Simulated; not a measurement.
Species: Gd2+. Configuration: [Xe] 4f7 5d1 (the NIST ground configuration). Calculated with a radial shooting solver on a logarithmic mesh with Libxc functionals: scalar-relativistic Kohn-Sham, r2SCAN, spin-polarised, spherical densities, finite nucleus; open shells are filled with parallel spins first (spin-orbit coupling, left out, can overturn this in heavy ions); meta-GGA in the generalised Kohn-Sham scheme; Fermi nuclear charge, rms radius 5.1569 fm.

Local quantities along the radius. ELF = 1/(1 + alpha^2) is the electron localisation function; alpha = (tau - tau_W)/tau_unif compares the Pauli kinetic energy density with that of the uniform gas (summed over spins). tau is taken from the large components.

```
   r/bohr * ELF (the largest magnitude, 0.999, reaches the edge; | marks zero)
0.0007817 |                                                      *
 0.001059 |                                                      *
 0.001436 |                                                      *
  0.00193 |                                                      *
 0.002616 |                                                      *
 0.003545 |                                                      *
 0.004805 |                                                      *
  0.00646 |                                                      *
 0.008755 |                                                      *
  0.01187 |                                                    *
  0.01608 |                                                *
  0.02179 |                                *
   0.0293 |                  *
  0.03971 |                     *
  0.05382 |                                    *
  0.07294 |                                       *
  0.09807 |                          *
   0.1329 |                   *
   0.1801 |                                    *
   0.2441 |                                     *
   0.3309 |            *
   0.4448 |                            *
   0.6029 |                                       *
    0.817 |                       *
    1.107 |                   *
    1.489 |                                  *
    2.018 |                             *
    2.734 |       *
    3.706 |*
    5.022 *
    6.753 *
```

On this mesh the ELF has minima near r = 0.034, 0.11, 0.33, 0.95 bohr, which separate the shells, and maxima near 0.063 (0.74), 0.21 (0.74), 0.60 (0.73), 1.7 (0.65).

Cost: the run behind this needed 0.27 s of wall time on one thread (processor not recorded).
